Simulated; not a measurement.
Numerical settings for the actinium ion Ac63+, [Ar] 3d8. Method: scalar-relativistic Kohn-Sham, LDA (Slater exchange, Perdew-Wang correlation), spin-polarised, spherical densities, finite nucleus; open shells are filled with parallel spins first (spin-orbit coupling, left out, can overturn this in heavy ions); Fermi nuclear charge, rms radius 5.6697 fm; computed with a radial shooting solver on a logarithmic mesh with Libxc functionals. The defaults (mesh step 0.008 in ln r, mesh end at 40 bohr or more with all orbitals vanishing there, Anderson mixing 0.5 over 9 steps, residual threshold near 1e-9 with the energy settled to 1e-9 hartree or 1e-11 of itself, here a cap of 80 iterations) give E = -21968.554 hartree and 3d at -7083.4 eV in 14 iterations. Run on one thread of a shared host, so times are rough (Arm Neoverse V2): 0.14 s of CPU time, 0.16 s wall, 14 iterations on 2189 mesh points. Changes against that run (0 stands for a change within the tolerance of the run):

| setting | iterations | converged | E (mhartree) | e(3d) (meV) | CPU (s) |
|---|---|---|---|---|---|
| mesh step in ln r 0.12 | 4 | no | diverged | - | 0.01 |
| mesh step in ln r 0.03 | 14 | yes | +0.00772 | 0 | 0.05 |
| mesh step in ln r 0.012 | 14 | yes | 0 | 0 | 0.1 |
| mesh end (bohr) 8 | 14 | yes | 0 | 0 | 0.12 |
| mesh end (bohr) 3 | 14 | yes | 0 | 0 | 0.12 |
| residual threshold 0.001 | 9 | yes | +0.00221 | +0.993 | 0.1 |
| residual threshold 1e-16 | 80 | no | 0 | 0 | 0.3 |
| mixing 0.05 | 16 | yes | 0 | 0 | 0.14 |
| linear mixing, mixing 0.8 | 16 | yes | 0 | 0 | 0.13 |
| linear mixing, mixing 0.5 | 33 | yes | 0 | 0 | 0.26 |
| mixing history 3 | 14 | yes | 0 | 0 | 0.12 |
| iteration cap 8 | 8 | no | +0.00221 | +0.993 | 0.08 |

No run marked as converged misses the energy by more than 1 mhartree. A mesh that ends early acts as a hard wall.
